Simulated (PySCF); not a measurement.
SiGe2H7Cl

SiGe2H7Cl is a small molecule, neutral, singlet. The structure, one conformer, was relaxed in the gas phase by PBE0-D3(BJ)/def2-SVP. No frequency run checks that it is a minimum.

SMILES: Cl[SiH]([GeH3])[GeH3]

```csv
atom,x (Å),y (Å),z (Å)
Si1,-0.064,-0.667,0.659
Ge2,0.545,1.613,1.049
Ge3,-0.579,-1.068,-1.631
Cl4,1.560,-1.881,1.161
H5,-1.207,-1.064,1.536
H6,2.042,1.689,1.395
H7,-0.274,2.217,2.205
H8,0.284,2.449,-0.219
H9,0.609,-0.615,-2.499
H10,-1.827,-0.261,-2.038
H11,-0.840,-2.564,-1.879
```

Shieldings: GIAO PBE0/pcSseg-2. Shifts are against computed references at the same level: H TMS (σ 31.24 ppm), Si TMS (σ 341.3 ppm). Core levels by delta-SCF with SCAN, pcX-2 on the ionised atom and pcseg-1 elsewhere, spin-free X2C (2p3/2 is the spin-free 2p value less a third of a first-order spin-orbit splitting); from the vacuum level, for chosen atoms.

**Question.** Give the NMR and core-level values of the distinct atoms.

**Answer.** 
```csv
atoms,bonded to,σ (ppm),δ (ppm),core level (eV)
Si1,1 Cl + 2 Ge + 1 H,348.0,-6.7,2p3/2 107.34
Ge2,1 Si + 3 H,1649.1,-,-
Ge3,1 Si + 3 H,1649.9,-,-
Cl4,1 Si,1002.8,-,2p3/2 205.68
H5,1 Si,25.51,5.74,-
H6 H7 H8,1 Ge,27.44,3.80,-
H9 H10 H11,1 Ge,27.50,3.74,-
```

Values are those of this one static structure, with the three H of a rotating XH3 group averaged; atoms that internal rotation interchanges would show their mean in an NMR spectrum.

**Question.** By CAM-B3LYP/def2-SVPD (TDDFT singlets, Tamm-Dancoff triplets, ionisation by delta-SCF), where does absorption start, and what does vertical ionisation take?

**Answer.** The first singlet with intensity lies at 6.53 eV (f 0.014); what lies below it is dark. The lowest singlet lies at 5.75 eV (f 0.000), the strongest of the first 6 at 6.64 eV (f 0.239), the lowest triplet at 5.25 eV; vertical ionisation takes 9.69 eV.

Shieldings and excitations lack spin-orbit coupling, which matters at and next to atoms heavier than Zn.

The 3 runs behind this took 2 min in all, one thread each of Intel Xeon 6975P-C on a shared host, launched as `OMP_NUM_THREADS=1 python cluster_run.py task.json out`.
